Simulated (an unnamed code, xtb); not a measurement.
System: Ag2, net charge 0, singlet state. SMILES: [Ag][Ag]

Atoms: Ag1, Ag2. Bonds: Ag1-Ag2.

Optimised bond lengths (Å) and angles (degrees) at several levels: GFN1-xTB with xtb; GFN2-xTB with xtb; B3LYP-D3(BJ)/def2-TZVP with the unnamed code; wB97X-V/def2-TZVP with the unnamed code; MP2/def2-TZVP with the unnamed code.

| coordinate | GFN1-xTB | GFN2-xTB | B3LYP-D3(BJ)/def2-TZVP | wB97X-V/def2-TZVP | MP2/def2-TZVP |
|---|---|---|---|---|---|
| Ag1-Ag2 | 2.582 | 2.594 | 2.597 | 2.567 | 2.540 |
